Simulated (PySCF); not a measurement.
Finite-field polarisability of Ba⁺ (barium, charge +1)

[Xe] 6s1, 2S determinant. All numbers are calculated (PySCF 2.14, scalar relativity by spin-free X2C-1e, in aug-cc-pwCVTZ-X2C). Frozen: [Kr] 4d10. Energy changes in a uniform field (μhartree):

```csv
axis,F (au),HF,MP2,CCSD,CCSD(T)
x,0.0011,-104.904,-67.384,-79.282,-76.567
x,0.0022,-420.801,-269.710,-317.760,-306.804
```

Problem. Derive α along x at CCSD(T) from the two fields.

Solution. With ΔE = −αF²/2 − γF⁴/24, α = −(16 ΔE(F) − ΔE(2F))/(6F²) = 126.5 bohr³.

Problem. And the mean polarisability at each level?

Solution. HF 173.2, MP2 111.4, CCSD 131.0, CCSD(T) 126.5 bohr³.

Run time: the PySCF run behind this took 77 s of wall time on 2 threads of Arm Neoverse V1. The host was shared with other jobs, which can slow a run. Work shared with other runs, such as the integrals, isn't counted.
